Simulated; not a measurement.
Rn LXXXII, configuration [He] 2s2 2p1. Calculated with a radial shooting solver on a logarithmic mesh with Libxc functionals: non-relativistic Kohn-Sham, PBE, spin-polarised, spherical densities, point nucleus; open shells are filled with parallel spins first (spin-orbit coupling, left out, can overturn this in heavy ions); relativity is left out, which matters for an element this heavy.

Normalised radial functions P(r) = r R(r), r in bohr:

r,2s up,2p up
0.0007237,0.3745,0.0068
0.000803,0.4127,0.0083
0.0008982,0.4578,0.0104
0.0009966,0.5036,0.0127
0.001115,0.5574,0.0158
0.001237,0.6119,0.0194
0.001384,0.6756,0.0241
0.001535,0.7396,0.0295
0.001717,0.8139,0.0366
0.001905,0.8880,0.0447
0.002131,0.9733,0.0554
0.002365,1.0574,0.0675
0.002624,1.1459,0.0822
0.002935,1.2457,0.1015
0.003256,1.3418,0.1233
0.003642,1.4477,0.1517
0.004042,1.5471,0.1836
0.004521,1.6531,0.2251
0.005016,1.7485,0.2713
0.00561,1.8446,0.3309
0.006225,1.9245,0.3968
0.006963,1.9959,0.4810
0.007726,2.0438,0.5732
0.008642,2.0696,0.6896
0.009589,2.0637,0.8155
0.01064,2.0228,0.9600
0.0119,1.9323,1.1382
0.01321,1.7984,1.3257
0.01477,1.5938,1.5518
0.01639,1.3424,1.7837
0.01833,1.0019,2.0550
0.02034,0.6201,2.3236
0.02275,0.1414,2.6251
0.02525,-0.3589,2.9087
0.02824,-0.9442,3.2071
0.03133,-1.5130,3.4656
0.03477,-2.0838,3.6924
0.03889,-2.6702,3.8846
0.04315,-3.1570,3.9989
0.04826,-3.5833,4.0370
0.05355,-3.8582,3.9820
0.0599,-3.9980,3.8191
0.06646,-3.9700,3.5728
0.07434,-3.7709,3.2157
0.08249,-3.4458,2.8171
0.09226,-2.9793,2.3437
0.1024,-2.4804,1.8929
0.1145,-1.9248,1.4287
0.1271,-1.4368,1.0434
0.141,-1.0099,0.7199
0.1577,-0.6416,0.4498
0.175,-0.3903,0.2701
0.1957,-0.2087,0.1429
0.2172,-0.1064,0.0722
0.2429,-0.0461,0.0311
0.2695,-0.0189,0.0127
0.3015,-0.0063,0.0042
0.3345,-0.0020,0.0013
0.3741,-0.0005,0.0003
0.4151,-0.0001,0.0001
0.4643,0.0000,0.0000
0.5152,0.0000,0.0000

2s up: eigenvalue -23434 eV, 1 radial node at r = 0.0235 bohr, <r> = 0.0712 bohr, 90 % of the charge inside 0.108 bohr. 2p up: eigenvalue -23208 eV, 0 radial nodes, <r> = 0.0598 bohr, 90 % of the charge inside 0.0957 bohr.

The calculation behind this took 0.07 s on one thread (processor not recorded).
